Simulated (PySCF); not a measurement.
# Removing the step error of a finite difference

System: C3H8BeS (SMILES C[CH2][Be][S]C), singlet, at a GFN2-xTB geometry (such geometries of metal compounds can be far from the true shape), atoms displaced at random by about 0.08 Å a coordinate. Level: HF/6-31G, gradient (PySCF). Sums are taken with unrounded values, so a last digit can differ.

Central differences of the energy along y of atom 3 gave a gradient component of 0.033409 Eh/bohr at step 0.05 and 0.040139 Eh/bohr at step 0.2 (atomic units).

**Question.** Extrapolate to zero step.

**Answer.** The leading error of a symmetric difference goes as h², so A(h) = A0 + c h². Then c = (0.040139 - (0.033409))/(0.2² - 0.05²) = 0.179 (atomic units) and A0 = 0.033409 - c × 0.05² = 0.032960 Eh/bohr. The analytic value from the same program and level is 0.032966 Eh/bohr: the smaller step missed it by 0.000442, the extrapolation by -0.000006.
